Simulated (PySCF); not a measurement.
Someone meant to run PBE0/6-31+G*, IEF-PCM(water) (PySCF) on H₂B, charge +1, singlet, at a GFN2-xTB geometry (a state made from the parent by changing its charge).

PySCF was given this input:
```python
from pyscf import gto, scf, dft, solvent

mol = gto.M(
    atom='''
B     0.000000    0.000000    0.000000
H    -0.000000   -0.000000   -1.175394
H     0.000000    0.000000    1.175394
''',
    basis='6-31+g*',
    charge=1,
    spin=0,
    verbose=4,
)

mf = dft.RKS(mol)
mf.xc = 'pbe0'
mf = mf.PCM()
mf.with_solvent.method = 'IEF-PCM'
mf.with_solvent.eps = 'water'
mf.kernel()
```

The log (banner, timings and long lists left out):

```
DIIS = <class 'pyscf.scf.diis.CDIIS'>
diis_start_cycle = 1
diis_space = 8
diis_damp = 0
SCF conv_tol = 1e-09
SCF conv_tol_grad = None
SCF max_cycles = 50
direct_scf = True
direct_scf_tol = 1e-13
XC library pyscf.dft.libxc version 7.1.2
    S. Lehtola, C. Steigemann, M. J. T. Oliveira, and M. A. L. Marques,  SoftwareX 7, 1–5 (2018)
XC functionals = pbe0
    C. Adamo and V. Barone,  J. Chem. Phys. 110, 6158 (1999)
    M. Ernzerhof and G. E. Scuseria,  J. Chem. Phys. 110, 5029 (1999)
radial grids:
    Treutler-Ahlrichs [JCP 102, 346 (1995); DOI:10.1063/1.469408] (M4) radial grids

becke partition: Becke, JCP 88, 2547 (1988); DOI:10.1063/1.454033
pruning grids: <function nwchem_prune>
grids dens level: 3
symmetrized grids: False
atomic radii adjust function: <function treutler_atomic_radii_adjust>
small_rho_cutoff = 0
******** <class 'pyscf.solvent.pcm.PCM'> (In testing) ********

WARN: PCM is an experimental feature. It is still in testing.
Features and APIs may be changed in the future.

lebedev_order = 29 (302 grids per sphere)
eps = water
frozen = False
Set gradient conv threshold to 3.16228e-05
Initial guess from minao.
tot grids = 33664
Traceback (most recent call last):
  File "input.py", line 20, in <module>
  File "<string>", line 2, in kernel
  File "site-packages/pyscf/scf/hf.py", line 2099, in scf
  File "site-packages/pyscf/scf/hf.py", line 132, in kernel
  File "site-packages/pyscf/solvent/_attach_solvent.py", line 88, in get_veff
  File "site-packages/pyscf/solvent/ddcosmo.py", line 764, in kernel
  File "site-packages/pyscf/solvent/pcm.py", line 470, in _get_vind
  File "site-packages/pyscf/solvent/pcm.py", line 433, in build
TypeError: unsupported operand type(s) for -: 'str' and 'float'
```

Q: Why isn't this the intended calculation, and what should change?

A: Eps was given the solvent's name. The program stops before any SCF cycle: `TypeError: unsupported operand type(s) for -: 'str' and 'float'`. Mend: 78.3553.
```diff
 mf.with_solvent.method = 'IEF-PCM'
-mf.with_solvent.eps = 'water'
+mf.with_solvent.eps = 78.3553
 mf.kernel()
```
The mended run converges to -25.69414 Eh.
